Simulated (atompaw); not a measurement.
## Plane-wave convergence, PAW (atompaw) potential for Al

- Element: aluminium
- Generator: atompaw 4.2.0.5
- Type: PAW
- Functional: LDA (PW92)
- Relativity: non-relativistic
- Frozen core: [Ne]
- Valence charge: 3
- Reference configuration: 3s1.5 3p0 (charge +1.5)
- Partial waves: 3s (bound): rc 1.85 bohr; 3s channel at 1.05 Ry: rc 1.55 bohr; 3p (bound, empty): rc 1.85 bohr; 3p channel at 1.9 Ry: rc 1.85 bohr
- Local potential: ultrasoft scheme with l = 2 at 1 Ry, radius 1.60 bohr
- Core correction: smooth core density matched at 1.25 bohr
- Augmentation charge: sinc compensation charge, radius 1.75 bohr; PAW radius 1.85 bohr; waves and projectors: custom rrkj vanderbiltortho

The pseudo-atom Hamiltonian at the reference potential is diagonalised in spherical Bessel functions j_l(qr) that vanish at 20 bohr, with q² up to the cutoff. All-electron valence levels (Ry): 3s -1.4192, 3p -0.9689.

Q: How do the lowest levels (Ry) of each channel move with the cutoff, and are there ghosts?

A:

```csv
cutoff (Ry),s #1,s #2,p #1,p #2,d #1,d #2,f #1,Σ f·Δε (mRy)
8,-1.4149,-0.4411,-0.9685,-0.3264,-0.4450,-0.1874,-0.1554,6.5
10,-1.4183,-0.4446,-0.9686,-0.3264,-0.4489,-0.1887,-0.1555,1.5
12,-1.4190,-0.4459,-0.9688,-0.3265,-0.4518,-0.1896,-0.1555,0.3
15,-1.4191,-0.4463,-0.9689,-0.3265,-0.4539,-0.1903,-0.1555,0.3
18,-1.4191,-0.4464,-0.9689,-0.3265,-0.4560,-0.1910,-0.1555,0.2
400,-1.4193,-0.4465,-0.9689,-0.3265,-0.4578,-0.1916,-0.1555,0.0
```

Result: no extra level below or beside the all-electron valence levels (s, p, d, f tested); 10 mRy is reached at 8 Ry and 1 mRy at 12 Ry.

Run time: the atompaw run behind this took 0.35 s (wall time) on one thread (processor not recorded).
